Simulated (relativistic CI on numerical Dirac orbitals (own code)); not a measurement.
**One change at a time: Po7+**

Base calculation: Dirac-Coulomb-Breit CI, KLI orbitals optimised for each configuration, a model potential for QED, unscaled Slater integrals.

CI space (outside the closed core [Kr] 4d10 4f14): 5s²5p⁶5d⁹, 5s²5p⁶5d⁸6s, 5s²5p⁶5d⁸5f, 5s²5p⁶5d⁸6p, 5s²5p⁵5d¹⁰, 5s²5p⁶5d⁷6s6p, 5s²5p⁶5d⁸5g, 5s²5p⁶5d⁸6d, 5s²5p⁶5d⁷5f6s, 5s²5p⁶5d⁸7s, 5s²5p⁶5d⁸7p, 5s²5p⁵5d⁹5f, 5s5p⁶5d¹⁰, 5s²5p⁶5d⁸6f, 5s²5p⁶5d⁸8p, 5s²5p⁵5d⁹5g, 5s²5p⁶5d⁸7f, 5s²5p⁶5d⁷5g6p, 5s²5p⁵5d⁹6s, 5s²5p⁶5d⁸8f, 5s5p⁶5d⁹5f, 5s²5p⁵5d⁹6d, 5s²5p⁵5d⁹7s, 5s²5p⁵5d⁹8s, 5s5p⁶5d⁹6p, 5s5p⁶5d⁹7p, 5s²5p⁶5d⁷6s², 5s²5p⁶5d⁶5f6s², 5s²5p⁶5d⁶6s²6p, 5s²5p⁶5d⁶5g6s², 5s²5p⁶5d⁶6s²6d. Double excitations out of closed p, d and f shells are left out; levels of such configurations are missing from the list, as are those of other unlisted configurations, and high levels can miss mixing partners.

Variants: (1) valence Slater integrals scaled by 0.9; (2) configuration mixing switched off; (3) Breit term removed. Shifts of the energy above 5s²5p⁶5d⁹ ²D5/2, in cm⁻¹, for the lowest level and the first level of each name with at least 55 % of one term (blank where a level changes its place among those of its configuration and J or its character, or is not in the variant):

| Level | Base | Δ(1) | Δ(2) | Δ(3) |
| --- | --- | --- | --- | --- |
| 5s²5p⁶5d⁹ ²D5/2 | 0 | 0 | 0 | 0 |
| 5s²5p⁶5d⁹ ²D3/2 | 29429 | -150 | -502 | +606 |
| 5s²5p⁶5d⁸6s ⁴F9/2 | 221198 | +653 | -5009 | -466 |
| 5s²5p⁶5d⁸6s ⁴F5/2 | 252387 | +369 | -4907 | +126 |
| 5s²5p⁶5d⁸6s ⁴P1/2 | 257544 | -2190 | -4675 | -340 |
| 5s²5p⁶5d⁸6s ⁴P3/2 | 263086 | -590 | -4756 | +132 |
| 5s²5p⁶5d⁸6s ²G9/2 | 274346 | -1984 | -4672 | +123 |
| 5s²5p⁶5d⁸6s ²G7/2 | 275587 | -2027 | -4589 | +137 |
| 5s²5p⁶5d⁸6s ²P1/2 | 277604 | -2381 | -3916 | +52 |
| 5s²5p⁶5d⁸6s ²S1/2 | 327250 | -4780 | -4461 | +571 |
| 5s²5p⁶5d⁸6p ⁴D°7/2 | 328740 | +1893 | +380 | -897 |
| 5s²5p⁶5d⁸6p ⁴G°7/2 | 358301 | +1741 | +592 | -283 |
| 5s²5p⁶5d⁸6p ⁴P°1/2 | 370587 | +777 | +1694 | -317 |
| 5s²5p⁶5d⁸6p ⁴G°11/2 | 374791 | +1252 | -209 | -360 |

At this charge configurations can still be misplaced by up to about 7 % of their energy. Levels and lines within the n = 5 or 6 shells can be off by up to 10 % or somewhat more, and those that change n by about 2 %, since core polarisation is missing. Levels that differ in their count of f electrons can be misplaced by several ten thousand cm⁻¹, since the correlation energy of f electrons is missing or only estimated; rates across such gaps can be off by orders of magnitude.

Ionisation energy from the two ground configurations alone: base 125.495 eV; valence Slater integrals scaled by 0.9 125.624 eV. The NIST ASD value (theoretical) is 125 eV.

LS names give the leading component of a level, which can be under half, so a name can repeat, a term be missing and a line seem to break the LS rules.

Cost: 4 timed runs behind this needed 5.4 to 6.3 s of wall time each, on one thread of Arm Neoverse V1. The hosts were shared with other jobs, which can slow a run.
